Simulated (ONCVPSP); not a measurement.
Building the ONCV potential for Cr (Z = 24) (revPBE, fully relativistic).

chromium, optimised norm-conserving Vanderbilt (ONCV), made with ONCVPSP 4.0.1 (revPBE, fully relativistic). Core [Ar], reference 3d5 4s1. Waves: 4s: rc 2.35 bohr, ncon 3, nbas 7, qcut 2.6 1/bohr, 2 projectors, debl 1.3 Ha; p scattering state at 0.13 Ha: rc 1.80 bohr, ncon 5, nbas 8, qcut 4 1/bohr, 1 projector; 3d: rc 1.65 bohr, ncon 4, nbas 8, qcut 10.4 1/bohr, 2 projectors, debl 0.3 Ha. Local part: polynomial inside 1.45 bohr (lpopt 5, dvloc0 -1 Ha). Core correction: polynomial model core, fcfact 0.6.

Open shells are filled in proportion to 2j + 1.

All-electron outer shells of the reference configuration (revPBE, scalar-relativistic, ld1.x):

```json
{"shell": "3p", "level (eV)": "-45.43", "outermost node (bohr)": "0.33", "outermost maximum (bohr)": "0.80"}
{"shell": "4s", "level (eV)": "-3.93", "outermost node (bohr)": "1.12", "outermost maximum (bohr)": "2.78"}
{"shell": "3d", "level (eV)": "-2.85", "outermost node (bohr)": "–", "outermost maximum (bohr)": "0.84"}
```

Does the generator finish with these settings?

No. ONCVPSP 4.0.1 stopped with "optimize: ERROR ps0norm > uunorm, code will stop": the continuity conditions at rc already need more norm inside rc than the all-electron wave has, so norm conservation cannot be met. It happened in the p channel.

The ONCVPSP run behind this lasted 0.58 s of wall time on one thread (processor not recorded).
